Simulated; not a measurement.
Reaction (ligand exchange at a B–N bond): `BN1[SiH2]C1F` + `S[CH2][GeH3]` → `BS[CH2][GeH3]` + `FC1N[SiH2]1`

Computed with an electronic-structure code on PBE0-D4/def2-TZVP structures; ΔE is electronic, products minus reactants. CCSD(T)/CBS is the MP2 limit (def2-TZVPP, def2-QZVPP) plus CCSD(T) − MP2 in def2-TZVPP, frozen cores. Functionals use def2-TZVPP. For Ge outer-core shells are correlated without core-valence functions, which leaves a few kJ/mol of doubt a bond. Scalar relativity is left out up to krypton. Each species was taken in one conformer, which may not be the lowest.

Task: Is it downhill or uphill in electronic energy at CCSD(T)/CBS, and by how much? (Best estimate.)

Result: The calculation gave: Uphill: ΔE = +23.9 kJ/mol.

Task: What do these levels give: PBE0-D4, ωB97M-V, B2PLYP, HF/def2-TZVPP, CCSD(T)/def2-TZVPP, HF/CBS(def2)? (An estimate is asked.)

Result: the program gave: PBE0-D4 19.5, ωB97M-V 25.7, B2PLYP 27.1, HF/def2-TZVPP 41.5, CCSD(T)/def2-TZVPP 26.1, HF/CBS(def2) 42.1 kJ/mol.

Largest T1 diagnostic among the species: 0.014.

In def2-TZVPP, CCSD(T) changes the Hartree–Fock value by −15.4 kJ/mol (the triples alone add −3.2 kJ/mol) and MP2 changes it by −17.2 kJ/mol. From PBE to PBE0 (25 % exact exchange), in def2-TZVPP and without D4, ΔE moves by +3.7 kJ/mol.

Wall-clock times of runs on species here (8 to 11 atoms): PBE0-D4/def2-TZVPP single point (4 runs), 2.5 to 4.4 s each on 2 to 4 threads; PBE0-D4/def2-TZVP vibrational analysis (2 runs), 98 s to 2.3 min each on 2 threads. They ran on Arm Neoverse V1 or Arm Neoverse V2. The hosts were shared with other jobs. The program was a development build.
